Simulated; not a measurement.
A set of 12 reactions (ligand exchange), with CCSD(T)/CBS values in kJ/mol:

```
                                                                      reaction      ΔE
   `O[SiH2]O[SiH](O)O` + `S[SiH](Cl)Cl` → `O[SiH2]S[SiH](Cl)Cl` + `O[SiH](O)O`    51.3
                         `SB1N[SiH2]1` + `O[SiH3]` → `[SiH3]OB1N[SiH2]1` + H₂S   -45.7
                              `[SiH3][GaH][SH]` + H₂S → `[SH][GaH][SH]` + SiH₄   -72.9
                       `B[CH2][GeH2][SiH3]` + NH₃ → `B[CH2][GeH2][NH2]` + SiH₄    16.3
                         `O=CO[SiH2][SiH2]O` + H–F → `O=CO[SiH2]F` + `O[SiH3]`  -136.6
       `O[SiH](F)[SiH2][SiH3]` + `[AsH3]` → `[SiH3][AsH2]` + `O[SiH](F)[SiH3]`   -22.3
               `O[SiH2][CH2][ZnH]` + `OC(O)F` → `O[SiH2]OC(O)F` + `[CH3][ZnH]`   -87.4
`C[SiH2]N[SiH2]Cl` + `[NH2][GeH2][Cl]` → `Cl[SiH2][NH][GeH2][Cl]` + `C[SiH2]N`     7.2
                                           `CB(O)C=O` + NH₃ → `CB(N)O` + `C=O`   -96.4
                             `[SiH3]BB1CC1` + `NCCO` → `OCCN[SiH3]` + `BB1CC1`   -44.2
                        `B[CH2][GeH2][SiH3]` + HCl → `B[CH2][GeH2][Cl]` + SiH₄   -57.0
                        `C[SiH](C)S[SiH2]Cl` + HI → `C[SiH](C)I` + `S[SiH2]Cl`   -23.7
```

Program: an electronic-structure code. Geometries: PBE0-D4/def2-TZVP. ΔE: electronic, gas phase. CBS: MP2 limit from def2 TZ/QZ plus the TZ coupled-cluster correction, frozen cores. This one scheme is used for every species. DFT in def2-TZVPP. B3LYP here is the variant with VWN-RPA as its local correlation; programs differ in this. def2 core potentials past Kr. For As, Ga, Ge, I outer-core shells are correlated without core-valence functions, which leaves a few kJ/mol of doubt a bond. Scalar relativity is left out up to krypton. Each species was taken in one conformer, which may not be the lowest.

**Question.** Give the mean, mean absolute and largest difference (level minus CCSD(T)/CBS, kJ/mol) for: r2SCAN-D4, PBE0-D4, B3LYP-D4, ωB97M-V, B2PLYP, PBE, r2SCAN, PBE0, HF/def2-TZVPP, MP2/def2-TZVPP, MP2/def2-QZVPP, SCS-MP2/def2-QZVPP, MP2/CBS(def2), CCSD/CBS(def2). (Estimate.)

**Answer.** Computed: 
```json
{"level": "r2SCAN-D4", "mean": "1.9", "mean absolute": "2.9", "largest": "6.9"}
{"level": "PBE0-D4", "mean": "5.3", "mean absolute": "7.3", "largest": "19.3"}
{"level": "B3LYP-D4", "mean": "-0.4", "mean absolute": "3.1", "largest": "6.5"}
{"level": "ωB97M-V", "mean": "-1.5", "mean absolute": "2.3", "largest": "-5.1"}
{"level": "B2PLYP", "mean": "-4.1", "mean absolute": "5.2", "largest": "-12.2"}
{"level": "PBE", "mean": "6.4", "mean absolute": "9.1", "largest": "19.0"}
{"level": "r2SCAN", "mean": "1.2", "mean absolute": "2.2", "largest": "7.0"}
{"level": "PBE0", "mean": "3.4", "mean absolute": "5.7", "largest": "11.6"}
{"level": "HF/def2-TZVPP", "mean": "-15.7", "mean absolute": "19.8", "largest": "-42.8"}
{"level": "MP2/def2-TZVPP", "mean": "-3.7", "mean absolute": "4.7", "largest": "-8.9"}
{"level": "MP2/def2-QZVPP", "mean": "-3.8", "mean absolute": "4.6", "largest": "-8.3"}
{"level": "SCS-MP2/def2-QZVPP", "mean": "-6.2", "mean absolute": "6.8", "largest": "-16.6"}
{"level": "MP2/CBS(def2)", "mean": "-3.6", "mean absolute": "4.5", "largest": "-7.8"}
{"level": "CCSD/CBS(def2)", "mean": "-2.0", "mean absolute": "2.8", "largest": "-6.0"}
```

The largest T1 diagnostic in the set is 0.016, for `[SiH3]BB1CC1` (customary mark 0.02).

CCSD(T)/CBS is a level of theory with its own doubt, and the functionals carry their triple-zeta basis error, so these figures describe this set and don't rank the functionals.

Wall times of runs on species here (2 to 15 atoms): PBE0-D4/def2-TZVPP single point (42 runs), 0.15 to 16 s each on 2 to 4 threads, plus one NVIDIA H100 GPU for 5 of the runs; B3LYP-D4/def2-TZVPP single point (42 runs), 0.25 to 14 s each on 2 to 4 threads, plus one NVIDIA H100 GPU for 5 of the runs; CCSD(T)/def2-QZVPP single point (11 runs), 0.75 s to 2.5 min each on 2 threads, plus one NVIDIA H100 GPU for 3 of the runs; wB97M-V/def2-TZVPP single point (42 runs), 0.55 to 23 s each on 2 to 4 threads, plus one NVIDIA H100 GPU for 5 of the runs; PBE0-D4/def2-TZVP relaxation (42 runs), 0.6 s to 7.6 min each on 2 to 4 threads, plus one NVIDIA H100 GPU for 5 of the runs; PBE0-D4/def2-TZVP vibrational analysis (31 runs), 1.2 s to 11 min each on 2 to 4 threads. They ran on various AMD EPYC, Arm Neoverse and Intel Xeon processors (where recorded). Some hosts and some GPUs were shared with other jobs. The program was a development build.
